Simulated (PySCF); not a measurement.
**How the electrostatic solvation energy scales with the dielectric constant**

System: thioethanol (C₂H₆S), singlet, at a GFN2-xTB geometry. Level: PBE/def2-SVP (PySCF). Sums are taken with unrounded values, so a last digit can differ.

IEF-PCM at a fixed geometry gives E(solvent) - E(gas) = -2.75 kcal/mol in water (ε = 78.3553). Other solvents: dimethylsulfoxide (ε = 46.826), tetrahydrofuran (ε = 7.4257), chloroform (ε = 4.7113).

Q: Estimate the other solvents by scaling with f(ε) = (ε - 1)/(2ε + 1) (Onsager, for a dipole).

A: f = 0.4905 for water; each estimate is -2.75 × f(ε)/0.4905.
| solvent | f(ε) | estimate (kcal/mol) | IEF-PCM run (kcal/mol) |
|---|---|---|---|
| dimethylsulfoxide | 0.4842 | -2.72 | -2.71 |
| tetrahydrofuran | 0.4054 | -2.27 | -2.23 |
| chloroform | 0.3561 | -2.00 | -1.93 |
The scaling leaves out higher multipoles, the cavity's shape and the solute's polarisation. Cavity and dispersion terms are in neither column.
